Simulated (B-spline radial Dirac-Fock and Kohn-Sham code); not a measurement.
Lr²⁸⁺: scattering cross sections and density moments

System: Lr²⁸⁺, 1s2 2s2 2p6 3s2 3p6 3d10 4s2 4p6 4d10 4f14 5s2 5p6 5d7.

Input of the calculation (task.json; shells as n, l, electrons):

```json
{"items": [{
  "Z": 103,
  "q": 28,
  "cfg": [[1, 0, 2], [2, 0, 2], [2, 1, 6], [3, 0, 2], [3, 1, 6], [3, 2, 10], [4, 0, 2], [4, 1, 6], [4, 2, 10], [4, 3, 14], [5, 0, 2], [5, 1, 6], [5, 2, 7]],
  "A": 266,
  "rrms": 5.9465,
  "do": ["scatter"],
  "s": [0.0, 0.05, 0.1, 0.15, 0.2, 0.25, 0.3, 0.35, 0.4, 0.45, 0.5, 0.6, 0.7, 0.8, 0.9, 1.0, 1.1, 1.2, 1.4, 1.6, 1.8, 2.0, 2.5, 3.0, 3.5, 4.0, 5.0, 6.0],
  "pz": [0, 0.1, 0.2, 0.3, 0.4, 0.5, 0.6, 0.8, 1.0, 1.2, 1.4, 1.6, 1.8, 2.0, 2.5, 3.0, 4.0, 5.0, 7.0, 10.0, 15.0, 20.0, 30.0, 40.0, 60.0, 100.0],
  "hv_scatter": [5000, 8047.8, 10000, 17479.3, 30000, 50000, 200000, 500000]
}]}
```

Run with: `python xray_run.py task.json out`

Calculated with a radial finite-basis atomic code, using configuration-average Dirac-Fock orbitals.

| Quantity | Value |
| --- | --- |
| Sum of ⟨r⟩ | 20.69 bohr |
| Sum of ⟨r²⟩ | 9.285 bohr² |
| Sum of ⟨1/r⟩ | 947.80 per bohr |
| Langevin diamagnetic susceptibility | -7.35 × 10⁻⁶ cm³/mol |
| Lamb shielding (α²/3)Σ⟨1/r⟩ | 16820 ppm |

Coherent scattering is the Thomson cross section weighted by f₀², without anomalous dispersion; incoherent scattering is Klein-Nishina weighted by S. The Lamb formula is the non-relativistic shielding expression. Electron correlation is left out. A dash stands where the photon energy is too low for the impulse approximation behind that column.

```tsv
hν (keV)	coherent (b)	incoherent (b)	incoherent per electron (b)
5	3261	–	–
8.0478	2722	5.102	0.0680
10	2388	6.779	0.0904
17.4793	1478	12.42	0.166
30	780.7	18.58	0.248
50	386.8	24.02	0.320
200	40.16	26.69	0.356
500	7.652	20.71	0.276
```

Incoherent scattering overtakes coherent scattering between 200 and 500 keV.
